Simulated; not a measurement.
Reactions of AlH₇Si₂ (`[AlH2][SiH2][SiH3]`).

Isolated molecules relaxed with PBE0-D4/def2-TZVP; ΔE leaves out vibrations. CCSD(T)/CBS adds triple-zeta CCSD(T) − MP2 to the extrapolated MP2 energy (def2 sets, frozen cores). This one scheme is used for every species. Double bonds are as drawn, so ΔE can hold a change between cis and trans. def2 core potentials past Kr. For As, Br, In, Sn, Te outer-core shells are correlated without core-valence functions, which leaves a few kJ/mol of doubt a bond. Scalar relativity is left out up to krypton. One conformer a species, not always the lowest.

(1) Order these by ΔE at CCSD(T)/CBS, lowest first. (An estimate is asked.)
A. `[AlH2][SiH2][SiH3]` + `C=C(F)C(F)F` → `C=C(F)[SiH2][AlH2]` + `FC(F)[SiH3]`
B. `[AlH2][SiH2][SiH3]` + `[OH][InH][Br]` → `[SiH3][O][InH][Br]` + `[AlH2][SiH3]`
C. `[AlH2][SiH2][SiH3]` + `CC1N[SiH2]1` → `CC1[SiH2]N1[SiH3]` + `[AlH2][SiH3]`
D. `[AlH2][SiH2][SiH3]` + `OC[TeH]` → `[SiH3]OC[TeH]` + `[AlH2][SiH3]`
E. `[AlH2][SiH2][SiH3]` + `C/C=C/S` → `C/C=C\[S][AlH2]` + `[SiH3][SiH3]`
F. `[AlH2][SiH2][SiH3]` + `C[AsH][SiH3]` → `C[AsH][AlH2]` + `[SiH3][SiH2][SiH3]`
G. `[AlH2][SiH2][SiH3]` + `[OH][SnH3]` → `[SiH3][SiH2][O][SnH3]` + `[AlH3]`

Largest T1 diagnostic: 0.014, for `[SiH3][SiH2][O][SnH3]`.

Answers

(1) E (-105.5 kJ/mol), B (-96.3 kJ/mol), G (-84.5 kJ/mol), D (-73.0 kJ/mol), C (-55.6 kJ/mol), F (-19.2 kJ/mol), A (+27.7 kJ/mol).

Wall times of runs on species here (4 to 14 atoms): PBE0-D4/def2-TZVP relaxation (20 runs), 1.1 s to 3.1 min each; PBE0-D4/def2-TZVP vibrational analysis (15 runs), 6 s to 3.3 min each. They ran on 2 to 4 threads of various AMD EPYC, Arm Neoverse and Intel Xeon processors (where recorded). Some hosts were shared, so the times are rough. The program was a development build.
